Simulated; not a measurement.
Reactions of Al$_{2}$H$_{4}$O, SMILES `[OH][AlH][AlH2]`.

Calculated with an electronic-structure code (gas phase, PBE0-D4/def2-TZVP geometries, no zero-point term in ΔE). CBS: MP2 limit from def2 TZ/QZ plus the TZ coupled-cluster correction, frozen cores. This one scheme is used for every species, atoms too. DFT in def2-TZVPP. Open shells (•) are unrestricted, without spin–orbit coupling. Spin–orbit coupling would lower the free atoms: a little for Al, O. One conformer a species, not always the lowest.

```csv
reaction,CCSD(T)/CBS(def2) (kJ/mol)
`[OH][AlH][AlH2]` + `CCCS` → `CCC[S][AlH2]` + `[OH][AlH2]`,?
`[OH][AlH][AlH2]` + `CC` → `C[CH2][AlH][AlH2]` + H₂O,156
`[OH][AlH][AlH2]` + `N[SiH3]` → `[OH][AlH][NH][SiH3]` + `[AlH3]`,-102
`[OH][AlH][AlH2]` + `CC[SiH3]` → `C[CH2][AlH][AlH2]` + `O[SiH3]`,65
`[OH][AlH][AlH2]` + CH₃NH₂ → `C[NH][AlH][OH]` + `[AlH3]`,-88
`[OH][AlH][AlH2]` → `[AlH2][O][AlH2]`,?
`[OH][AlH][AlH2]` + H₂ → `[OH][AlH2]` + `[AlH3]`,-13
`[OH][AlH][AlH2]` + `NB(O)F` → `OB(F)[NH][AlH2]` + `[OH][AlH2]`,?
`[OH][AlH][AlH2]` → 2 Al• + 4 H• + O•,1966
`[OH][AlH][AlH2]` + `BC` → `C[BH][AlH][AlH2]` + H₂O,167
```

Q: Fill in the missing values. (Estimate.)

A: Computed: `[OH][AlH][AlH2]` + `CCCS` → `CCC[S][AlH2]` + `[OH][AlH2]`: -115.7 kJ/mol; `[OH][AlH][AlH2]` → `[AlH2][O][AlH2]`: -161.3 kJ/mol; `[OH][AlH][AlH2]` + `NB(O)F` → `OB(F)[NH][AlH2]` + `[OH][AlH2]`: -102.5 kJ/mol.

Largest T1 diagnostic: 0.018, for Al•.

Wall times of runs on species here (2 to 14 atoms): PBE0-D4/def2-TZVPP single point (20 runs), 0.05 to 6.5 s each; PBE0-D4/def2-TZVP relaxation (20 runs), 0.15 to 72 s each; CCSD(T)/def2-TZVPP single point (20 runs), 0.1 s to 15 min each; PBE0-D4/def2-TZVP vibrational analysis (18 runs), 0.15 s to 5.3 min each. They ran on 2 to 4 threads of various Arm Neoverse and Intel Xeon processors (where recorded). Some hosts were shared, and the program was a development build.
